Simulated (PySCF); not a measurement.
Scan of H3O (cation, charge +1), singlet: map of symmetric stretch and umbrella angle. Scanned: O-H bond length and angle between the O-H bonds and the threefold axis (90 = planar).

Level of theory: restricted B3LYP/6-31G*, spherical d run with PySCF.

Energy in kJ/mol above the lowest grid point; x is the O-H bond length (Å), y the angle between the O-H bonds and the threefold axis (90 = planar) (°).

```
|@@#**#@@@|
|@#+==+#@@|
|@+-:-=*%@|
|@-..:-+#@|
|#:  .:+#@|
|#.  .:+#@|
|*.  .:+#@|
|*.  .-+%@|
|*.  .-*%@|
|*.  .-*%@|
|*.  .-*@@|
```
Scale: ten equal steps from 0.0 (start of ' ') to 214.6 (end of '@'), in the order ' .:-=+*#%@'; x runs from 0.860 to 1.23, y from 90.0 (bottom) to 130 (top).

Values above 215 kJ/mol are shown as the top step.

Task: Where are the minima of this surface on the grid?

Result: Points that lie below all their neighbours on the grid: x = 1.01, y = 107.20 (0.0 kJ/mol).
